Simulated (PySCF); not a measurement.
**How exact exchange moves a shielding**

Molecule: SMILES BOC(C)C, C₃H₉BO.

Molfile (atoms numbered from 1):
```
C3H9BO
     RDKit          3D

 14 13  0  0  0  0  0  0  0  0999 V2000
    2.0002   -0.6321   -0.4840 B   0  0  0  0  0  0  0  0  0  0  0  0
    0.7468   -0.7822   -0.0422 O   0  0  0  0  0  0  0  0  0  0  0  0
   -0.2437    0.2370   -0.1376 C   0  0  0  0  0  0  0  0  0  0  0  0
   -0.6880    0.6031    1.2649 C   0  0  0  0  0  0  0  0  0  0  0  0
   -1.3771   -0.2782   -1.0024 C   0  0  0  0  0  0  0  0  0  0  0  0
    2.3525    0.4116   -0.9991 H   0  0  0  0  0  0  0  0  0  0  0  0
    2.7470   -1.5726   -0.3440 H   0  0  0  0  0  0  0  0  0  0  0  0
    0.2161    1.1190   -0.6205 H   0  0  0  0  0  0  0  0  0  0  0  0
    0.1553    0.9953    1.8517 H   0  0  0  0  0  0  0  0  0  0  0  0
   -1.4758    1.3698    1.2342 H   0  0  0  0  0  0  0  0  0  0  0  0
   -1.0840   -0.2841    1.7821 H   0  0  0  0  0  0  0  0  0  0  0  0
   -1.8078   -1.1907   -0.5628 H   0  0  0  0  0  0  0  0  0  0  0  0
   -1.0172   -0.5205   -2.0130 H   0  0  0  0  0  0  0  0  0  0  0  0
   -2.1722    0.4766   -1.0891 H   0  0  0  0  0  0  0  0  0  0  0  0
  1  2  1  0
  2  3  1  0
  3  4  1  0
  3  5  1  0
  1  6  1  0
  1  7  1  0
  3  8  1  0
  4  9  1  0
  4 10  1  0
  4 11  1  0
  5 12  1  0
  5 13  1  0
  5 14  1  0
M  END
```

GIAO shieldings (ppm, equivalent atoms averaged) in PySCF on the PBE0-D3(BJ)/def2-SVP geometry, basis pcSseg-1, gas phase, non-relativistic:

```tsv
functional	exact exchange (%)	σ(B1)	σ(O2)	σ(C3)
BLYP	0	48.4	33.6	89.2
BP86	0	51.2	39.4	94.8
PBE	0	50.1	34.9	95.2
PBE0	25	54.8	60.2	103.6
mPW1PW91	25	55.2	62.7	102.9
BHandHLYP	50	57.6	80.6	105.8
HF	100	69.5	124.6	120.4
```

(1) Fit each shielding as a line in the percentage of exact exchange.

(2) What does the line predict for B3LYP (20 %), and what does the run give?

Answers

(1) σ(B1) = 49.8 + 0.19 x (rms 1.1 ppm); σ(O2) = 37.0 + 0.88 x (rms 2.3 ppm); σ(C3) = 94.0 + 0.27 x (rms 2.4 ppm). The functionals also differ in their semilocal parts, which the line can't hold; Hartree–Fock has no correlation at all.

(2) σ(B1): 53.6 predicted, 52.0 computed; σ(O2): 54.6 predicted, 53.2 computed; σ(C3): 99.4 predicted, 96.4 computed ppm.

Time and hardware: 8 timed runs behind this (inputs of 14 atoms) took 6 to 22 s of wall time each (median 12 s), on one thread of Arm Neoverse N1 or Arm Neoverse V1. Of these: HF/pcSseg-1 NMR shielding, 6 s; BHandHLYP/pcSseg-1 NMR shielding, 10 s; mPW1PW91/pcSseg-1 NMR shielding, 11 s; B3LYP/pcSseg-1 NMR shielding, 13 s; PBE/pcSseg-1 NMR shielding, 22 s; BLYP/pcSseg-1 NMR shielding, 22 s. Each time covers all that its run computed. The hosts were shared with other jobs.
